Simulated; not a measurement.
An input meant for MoO₃⁻ (charge -1, doublet).

```yaml
crystal:
  periodic: [false, false, false]
  atoms:
    - {symbol: Mo, position_ang: [-0.003911, 0.002633, 0.424154]}
    - {symbol: O, position_ang: [1.609150, -0.027603, -0.126332]}
    - {symbol: O, position_ang: [-0.779396, 1.404918, -0.157340]}
    - {symbol: O, position_ang: [-0.825833, -1.379948, -0.140482]}
basis:
  gaussian: {orbitals: def2-TZVPP}
total_charge: -1
magnetization: {spin_polarized: true, initial_magnetization: 1}
hamiltonian: {xc: {name: TPSS}, dispersion: d3bj}
scf: {lower_state_search: full}
output: {forces: true}
```

```sh
$ dft run in.yaml --threads 4 --pin off --events-out ev --progress --plain --max-ram 3916MiB
```

Shortened log:

```
Error: YAML parse error: error: line 12 column 19: hamiltonian.xc: no functional is named "TPSS"; the names, which are not case-sensitive, are SVWN5, SPW92, PBE, PBE0, PBEsol, revPBE, revPBE0, RPBE, rPW86-PBE, HSE06, wPBEh, LC-wPBE, HISS, HF, BLYP, B3LYP, B3LYP5, BHLYP, CAM-B3LYP, r2SCAN, r2SCANh, r2SCAN0, r2SCAN50, B97, wB97, wB97X, wB97X-V, B97M-V, wB97M-V, B2PLYP, B2GP-PLYP, PBE0-DH, PBE-QIDH
10 | total_charge: -1
11 | magnetization: {spin_polarized: true, initial_magnetization: 1}
12 | hamiltonian: {xc: {name: TPSS}, dispersion: d3bj}
13 | scf: {lower_state_search: full}
14 | output: {forces: true}
```

Something in this input is off. What?

The method's name isn't one that the program takes here. The program refused the input.

Run time: the run behind this (4 atoms in its input) lasted 0.05 s of wall time on 4 threads of AMD EPYC 9B45. The host was shared with other jobs. The program was a development build.
